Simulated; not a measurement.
Species: Es+. Configuration: [Xe] 4f14 5d10 5f11 6s1.75 6p6 7s1 6d0.25 (fractional occupations, a model configuration).

Calculated with a radial shooting solver on a logarithmic mesh with Libxc functionals: Dirac Kohn-Sham, PBEsol, spin-unpolarised, spherical densities, finite nucleus; open shells fill j = l - 1/2 first; Fermi nuclear charge, rms radius 5.85 fm (estimated from 0.836 A^(1/3) + 0.57 fm).

Energy parts (eV):
total: -924123.97
kinetic: 1180839.30
electron-nucleus: -2430757.72
Hartree: 340536.48
exchange-correlation: -14742.03

Orbitals (lengths in bohr, moments of r in powers of bohr; <r^-3> diverges for s and p1/2):
| orbital | occ. | eigenvalue (eV) | <r^4> | <r^-3> |
|---|---|---|---|---|
| 1s1/2 | 2 | -138551.7 | 1.316e-07 | - |
| 2s1/2 | 2 | -26632.12 | 0.00001714 | - |
| 2p1/2 | 2 | -25787.78 | 9.528e-06 | - |
| 2p3/2 | 4 | -20241.62 | 0.00002060 | 46270 |
| 3s1/2 | 2 | -6881.108 | 0.0006086 | - |
| 3p1/2 | 2 | -6486.052 | 0.0005071 | - |
| 3p3/2 | 4 | -5183.849 | 0.0008871 | 11860 |
| 3d3/2 | 4 | -4558.869 | 0.0005503 | 2127 |
| 3d5/2 | 6 | -4306.605 | 0.0006423 | 1562 |
| 4s1/2 | 2 | -1829.511 | 0.01191 | - |
| 4p1/2 | 2 | -1645.604 | 0.01186 | - |
| 4p3/2 | 4 | -1293.649 | 0.01950 | 3258 |
| 4d3/2 | 4 | -1002.087 | 0.01958 | 557.5 |
| 4d5/2 | 6 | -939.2353 | 0.02233 | 397.3 |
| 4f5/2 | 6 | -554.9093 | 0.02107 | 102.5 |
| 4f7/2 | 8 | -537.5645 | 0.02243 | 94.94 |
| 5s1/2 | 2 | -423.5521 | 0.1961 | - |
| 5p1/2 | 2 | -347.8634 | 0.2270 | - |
| 5p3/2 | 4 | -257.3917 | 0.3789 | 832.1 |
| 5d3/2 | 4 | -146.3681 | 0.5912 | 121.5 |
| 5d5/2 | 6 | -132.9602 | 0.6879 | 84.87 |
| 5f5/2 | 6 | -12.9624 | 5.801 | 11.25 |
| 5f7/2 | 5 | -11.1659 | 7.245 | 9.998 |
| 6s1/2 | 1.75 | -65.2275 | 4.853 | - |
| 6p1/2 | 2 | -42.8217 | 7.927 | - |
| 6p3/2 | 4 | -28.9249 | 16.58 | 117.6 |
| 6d3/2 | 0.25 | -7.1208 | 170.2 | 6.268 |
| 6d5/2 | 0 | -6.4704 | 223.7 | 3.952 |
| 7s1/2 | 1 | -9.6729 | 282.3 | - |
| 7p1/2 | 0 | -6.0737 | 705.2 | - |
| 7p3/2 | 0 | -4.9301 | 1278 | 10.34 |

The highest occupied level is 6d3/2 at -7.121 eV. The electron density at the nucleus is 1.118e+07 e/bohr^3. The density falls to 0.001 e/bohr^3 at r = 4.44 bohr. Summed over all electrons, <r^2> = 69.22 bohr^2, which gives a Langevin (diamagnetic) susceptibility term of -54.8 x 10^-6 cm^3/mol.

Run on one thread of a shared host, so times are rough (Intel(R) Xeon(R) Platinum 8375C CPU @ 2.90GHz): 0.23 s of CPU time, 0.23 s wall, 16 iterations on 2398 mesh points.
